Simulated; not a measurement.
Steps of a relaxation of C$_{2}$H$_{7}$ClO$_{2}$Sn, SMILES `C[O][SnH]([Cl])[O]C` with RKS PBE-D4/def2-SVP.

```sh
$ dft run in.yaml --threads 2 --pin off --events-out ev --progress --plain --max-ram 32768MiB --backend cpu
```

```yaml
crystal:
  periodic: [false, false, false]
  atoms:
    - {symbol: C, position_ang: [-1.006900, -1.747500, 0.360200]}
    - {symbol: O, position_ang: [-1.378000, -0.417500, 0.797500]}
    - {symbol: Sn, position_ang: [0.309600, 0.543300, 1.117600]}
    - {symbol: Cl, position_ang: [0.347800, 1.559500, 3.254900]}
    - {symbol: O, position_ang: [0.605300, 1.939200, -0.275300]}
    - {symbol: C, position_ang: [0.597800, 1.323300, -1.505900]}
    - {symbol: H, position_ang: [-0.464600, -2.260800, 1.129400]}
    - {symbol: H, position_ang: [-0.437500, -1.641500, -0.606200]}
    - {symbol: H, position_ang: [-1.993100, -2.235700, 0.189200]}
    - {symbol: H, position_ang: [1.681800, -0.586100, 1.093000]}
    - {symbol: H, position_ang: [-0.395000, 0.825000, -1.674300]}
    - {symbol: H, position_ang: [1.439100, 0.569600, -1.554600]}
    - {symbol: H, position_ang: [0.714100, 2.094500, -2.310700]}
basis:
  gaussian: {orbitals: def2-SVP}
hamiltonian: {xc: pbe, dispersion: d4}
relax: {f_tol: 0.03, max_steps: 200}
```

Positions (Å) and forces (eV/Å) along the path, 12 of 35 steps:

```xyz
13
step=1 energy=-24615.5520 eV
C    -1.007   -1.748    0.360   -1.535    1.510   -1.204
O    -1.378   -0.417    0.797   -0.282   -0.387   -0.039
Sn    0.310    0.543    1.118    1.449    0.420    1.188
Cl    0.348    1.560    3.255   -0.134    0.033   -0.176
O     0.605    1.939   -0.275   -0.078    1.100    1.405
C     0.598    1.323   -1.506   -0.126   -0.558   -1.054
H    -0.465   -2.261    1.129    0.803   -0.944    0.703
H    -0.438   -1.641   -0.606   -0.148   -0.715    0.338
H    -1.993   -2.236    0.189    0.349   -0.338   -0.172
H     1.682   -0.586    1.093   -0.414    0.233   -0.091
H    -0.395    0.825   -1.674    0.282   -0.179   -0.418
H     1.439    0.570   -1.555   -0.317    0.093   -0.600
H     0.714    2.095   -2.311    0.151   -0.266    0.119
13
step=3 energy=-24615.9197 eV
C    -1.084   -1.821    0.391   -0.056    0.768    0.109
O    -1.269   -0.457    0.836    0.191   -0.654   -0.216
Sn    0.442    0.546    1.201   -0.063    0.028   -0.159
Cl    0.261    1.709    3.230   -0.013    0.014    0.005
O     0.607    1.951   -0.233   -0.023   -0.081    0.186
C     0.613    1.407   -1.538    0.011   -0.125   -0.344
H    -0.539   -2.444    1.134    0.002   -0.091    0.021
H    -0.543   -1.890   -0.587   -0.063   -0.013    0.092
H    -2.093   -2.260    0.244   -0.023   -0.013    0.030
H     1.764   -0.577    1.139    0.037    0.013    0.068
H    -0.344    0.897   -1.817    0.066    0.073    0.079
H     1.443    0.672   -1.717   -0.064    0.083    0.028
H     0.763    2.235   -2.269   -0.001   -0.002    0.102
13
step=4 energy=-24615.9496 eV
C    -1.114   -1.861    0.427   -0.006    0.213    0.109
O    -1.241   -0.498    0.829    0.154   -0.230   -0.089
Sn    0.468    0.510    1.175    0.023    0.005   -0.025
Cl    0.217    1.711    3.177   -0.006    0.003    0.005
O     0.622    1.933   -0.236    0.016   -0.173   -0.082
C     0.630    1.461   -1.578    0.046    0.072   -0.076
H    -0.585   -2.500    1.177   -0.044    0.027   -0.035
H    -0.589   -1.986   -0.552   -0.024   -0.011   -0.002
H    -2.139   -2.271    0.306   -0.001   -0.013    0.009
H     1.833   -0.578    1.219   -0.101    0.075    0.002
H    -0.324    0.966   -1.880   -0.012    0.043    0.045
H     1.461    0.743   -1.800   -0.014    0.048    0.049
H     0.780    2.338   -2.250   -0.032   -0.058    0.092
13
step=8 energy=-24615.9682 eV
C    -1.149   -1.952    0.486    0.096    0.071   -0.107
O    -1.143   -0.526    0.552    0.011   -0.368   -0.039
Sn    0.523    0.449    1.109   -0.020   -0.020   -0.004
Cl    0.083    1.654    3.083   -0.011   -0.008   -0.006
O     0.816    1.886   -0.247    0.020    0.030   -0.091
C     0.671    1.589   -1.629    0.000   -0.053    0.012
H    -0.657   -2.454    1.361   -0.030    0.105   -0.162
H    -0.673   -2.350   -0.456   -0.115    0.148    0.321
H    -2.210   -2.294    0.486    0.073    0.083   -0.014
H     1.857   -0.631    1.354    0.002   -0.024    0.002
H    -0.317    1.132   -1.876    0.065   -0.014    0.012
H     1.477    0.914   -2.021   -0.113    0.079    0.035
H     0.741    2.548   -2.188    0.022   -0.031    0.039
13
step=9 energy=-24615.9745 eV
C    -1.139   -1.933    0.480    0.034   -0.062   -0.064
O    -1.138   -0.518    0.549    0.010   -0.046   -0.030
Sn    0.528    0.451    1.111   -0.017   -0.012   -0.007
Cl    0.074    1.640    3.091    0.005    0.003    0.002
O     0.816    1.889   -0.247    0.031    0.025    0.017
C     0.662    1.576   -1.622   -0.007   -0.028   -0.045
H    -0.656   -2.432    1.358   -0.020    0.025   -0.069
H    -0.645   -2.326   -0.448   -0.065    0.060    0.155
H    -2.198   -2.276    0.460    0.047    0.020   -0.005
H     1.849   -0.648    1.343    0.002    0.002    0.009
H    -0.327    1.117   -1.858    0.028   -0.005    0.005
H     1.461    0.895   -2.011   -0.052    0.039    0.013
H     0.734    2.529   -2.192    0.004   -0.022    0.020
13
step=16 energy=-24615.9924 eV
C    -1.122   -1.911    0.448   -0.009   -0.024   -0.002
O    -1.015   -0.501    0.394    0.016    0.018    0.018
Sn    0.627    0.400    1.120   -0.025    0.007   -0.001
Cl   -0.012    1.732    2.968    0.009   -0.018   -0.062
O     1.203    1.651   -0.322    0.025    0.012   -0.009
C     0.621    1.574   -1.619    0.015   -0.031    0.011
H    -0.835   -2.351    1.433   -0.003   -0.002    0.015
H    -0.518   -2.426   -0.337    0.016    0.008   -0.010
H    -2.186   -2.182    0.274   -0.016    0.001   -0.004
H     1.845   -0.721    1.621    0.005    0.010    0.009
H    -0.355    1.040   -1.635   -0.004    0.021   -0.011
H     1.305    1.053   -2.330   -0.014    0.009    0.010
H     0.461    2.607   -2.002   -0.015   -0.012    0.037
13
step=18 energy=-24615.9887 eV rejected
C    -1.112   -1.918    0.440   -0.047   -0.143   -0.017
O    -0.990   -0.509    0.394   -0.027    0.066    0.017
Sn    0.657    0.381    1.121    0.151    0.073   -0.073
Cl   -0.040    1.836    2.857    0.001   -0.018   -0.084
O     1.394    1.469   -0.396   -0.480   -0.098   -0.526
C     0.605    1.574   -1.610    0.342    0.081    0.084
H    -0.934   -2.353    1.457   -0.021    0.036   -0.109
H    -0.431   -2.441   -0.279   -0.060    0.034    0.077
H    -2.159   -2.181    0.153    0.151    0.042    0.042
H     1.833   -0.729    1.743   -0.034    0.045   -0.020
H    -0.379    1.057   -1.534    0.126   -0.010   -0.042
H     1.173    1.125   -2.482   -0.249    0.223    0.506
H     0.403    2.654   -1.849    0.147   -0.331    0.146
13
step=20 energy=-24616.0126 eV
C    -1.115   -1.930    0.442    0.015    0.018    0.064
O    -0.994   -0.519    0.416   -0.089    0.012   -0.033
Sn    0.651    0.380    1.126    0.115   -0.062   -0.144
Cl   -0.039    1.871    2.812   -0.053    0.079    0.080
O     1.373    1.448   -0.398   -0.129   -0.092   -0.170
C     0.608    1.575   -1.601    0.124    0.149    0.040
H    -0.919   -2.374    1.447   -0.007   -0.019   -0.027
H    -0.451   -2.445   -0.292    0.015    0.009   -0.005
H    -2.164   -2.186    0.174    0.009    0.006   -0.002
H     1.838   -0.718    1.723    0.027   -0.007    0.052
H    -0.378    1.063   -1.559    0.015   -0.025    0.009
H     1.181    1.142   -2.458   -0.059    0.066    0.117
H     0.428    2.656   -1.817    0.018   -0.135    0.020
13
step=22 energy=-24616.0516 eV
C    -1.112   -1.914    0.428    0.071    0.128    0.025
O    -1.072   -0.505    0.630    0.032   -0.219   -0.059
Sn    0.659    0.367    1.163   -0.042    0.028   -0.032
Cl    0.000    2.065    2.670    0.006    0.022   -0.041
O     1.436    1.159   -0.503   -0.099   -0.046   -0.114
C     0.597    1.526   -1.598    0.119    0.047    0.062
H    -0.895   -2.499    1.359    0.001    0.054   -0.115
H    -0.423   -2.275   -0.378   -0.069    0.052    0.115
H    -2.146   -2.174    0.112    0.003   -0.003    0.012
H     1.828   -0.674    1.888    0.009    0.012   -0.026
H    -0.361    0.958   -1.628    0.016    0.038    0.023
H     1.148    1.310   -2.545   -0.052    0.043    0.133
H     0.360    2.620   -1.583    0.005   -0.156    0.018
13
step=25 energy=-24616.0871 eV
C    -1.116   -1.890    0.396    0.129    0.025    0.073
O    -1.110   -0.550    0.873   -0.019   -0.156   -0.073
Sn    0.656    0.345    1.200    0.034    0.030   -0.008
Cl    0.023    2.289    2.370   -0.028    0.073    0.018
O     1.427    0.841   -0.578   -0.027   -0.055    0.079
C     0.589    1.450   -1.549    0.024   -0.061   -0.033
H    -0.765   -2.626    1.164   -0.023    0.050   -0.076
H    -0.502   -2.042   -0.526   -0.037    0.016    0.040
H    -2.162   -2.159    0.139   -0.038    0.030    0.017
H     1.863   -0.550    2.038    0.004   -0.044    0.004
H    -0.364    0.895   -1.713    0.023    0.023   -0.007
H     1.153    1.460   -2.505   -0.038    0.030   -0.055
H     0.330    2.502   -1.293   -0.004    0.040    0.022
13
step=32 energy=-24616.1009 eV
C    -1.123   -1.916    0.407    0.004   -0.050   -0.017
O    -1.134   -0.623    0.990    0.016   -0.020    0.003
Sn    0.620    0.332    1.209   -0.003    0.026   -0.054
Cl   -0.021    2.396    2.157    0.001   -0.017    0.009
O     1.378    0.683   -0.610   -0.025    0.018   -0.023
C     0.627    1.457   -1.536    0.013   -0.015    0.024
H    -0.544   -2.668    1.003   -0.057    0.065   -0.063
H    -0.722   -1.929   -0.638   -0.040    0.003    0.094
H    -2.178   -2.272    0.364    0.082    0.006   -0.002
H     1.821   -0.516    2.107   -0.007    0.006    0.006
H    -0.352    0.991   -1.799    0.016    0.009    0.009
H     1.223    1.541   -2.471    0.003   -0.008    0.015
H     0.426    2.491   -1.170   -0.003   -0.022   -0.001
13
step=35 energy=-24616.1027 eV
C    -1.126   -1.898    0.396    0.011   -0.002   -0.002
O    -1.129   -0.631    1.034    0.004   -0.011   -0.006
Sn    0.619    0.339    1.222    0.000   -0.008    0.008
Cl   -0.031    2.400    2.167    0.000    0.004    0.001
O     1.376    0.670   -0.600    0.003   -0.007   -0.004
C     0.630    1.432   -1.537    0.004    0.003    0.004
H    -0.493   -2.658    0.917   -0.008    0.010   -0.008
H    -0.794   -1.855   -0.669   -0.004    0.003    0.015
H    -2.169   -2.282    0.404   -0.002   -0.001    0.000
H     1.826   -0.492    2.129   -0.003    0.005   -0.001
H    -0.334    0.950   -1.821   -0.001   -0.003   -0.001
H     1.245    1.530   -2.457   -0.003    0.004   -0.001
H     0.401    2.460   -1.171   -0.001    0.002   -0.003
```

Run time 4.2 min (2 threads of a server CPU on a shared host); peak host memory 0.23 GiB.
